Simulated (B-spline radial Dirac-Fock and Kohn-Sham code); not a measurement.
## Scattering functions of Bh⁸⁰⁺

System: Bh⁸⁰⁺, [Ar] 3d9 (predicted ground configuration).

Input file task.json (cfg lists n, l and occupation; rrms is the nuclear radius in fm):

```json
{"items": [{
  "Z": 107,
  "q": 80,
  "cfg": [[1, 0, 2], [2, 0, 2], [2, 1, 6], [3, 0, 2], [3, 1, 6], [3, 2, 9]],
  "A": 270,
  "rrms": 5.9733,
  "do": ["scatter"],
  "s": [0.0, 0.03, 0.04, 0.06, 0.07, 0.09, 0.12, 0.15, 0.2, 0.25, 0.33, 0.42, 0.54, 0.7, 0.9, 1.17, 1.5, 1.94, 2.5, 3.22, 4.16, 5.36, 6.91],
  "pz": [0, 0.1, 0.2, 0.3, 0.4, 0.5, 0.6, 0.8, 1.0, 1.2, 1.4, 1.6, 1.8, 2.0, 2.5, 3.0, 4.0, 5.0, 7.0, 10.0, 15.0, 20.0, 30.0, 40.0, 60.0, 100.0],
  "hv_scatter": [2000, 10000, 17479.3, 20000, 30000, 100000, 500000, 1000000]
}]}
```

Command: `python xray_run.py task.json out`

Model: Dirac-Fock densities. Program: a radial finite-basis atomic code. f₀ is the Fourier transform of the spherical electron density, S the Waller-Hartree incoherent function, and s = sin θ/λ. The electron scattering factor follows from the Mott-Bethe formula f_e = 0.023934 Å⁻¹·(Z − f₀)/s².

```tsv
s (Å⁻¹)	f₀	S	f_e (Å)
0	27.000	0.000	–
0.03	26.998	0.002	2127.515
0.04	26.997	0.003	1196.748
0.06	26.993	0.006	531.915
0.07	26.990	0.009	390.807
0.09	26.984	0.014	236.433
0.12	26.971	0.025	133.015
0.15	26.955	0.040	85.147
0.2	26.919	0.070	47.916
0.25	26.874	0.110	30.684
0.33	26.782	0.191	17.630
0.42	26.647	0.308	10.902
0.54	26.421	0.505	6.614
0.7	26.036	0.837	3.955
0.9	25.432	1.353	2.410
1.17	24.423	2.203	1.444
1.5	22.944	3.422	0.894
1.94	20.688	5.223	0.549
2.5	17.640	7.569	0.342
3.22	13.953	10.350	0.215
4.16	10.188	13.357	0.134
5.36	7.301	16.289	0.083
6.91	5.599	19.009	0.051
```

f₀ starts at the number of electrons, 27, and has fallen to half at s ≈ 3.33 Å⁻¹. The sum of ⟨r²⟩ over the electrons is 0.2736 bohr². For an ion f_e diverges as s goes to zero, because of the net charge.

Values without a named source are computed, but for edge energies of neutral atoms, which are taken from tables.
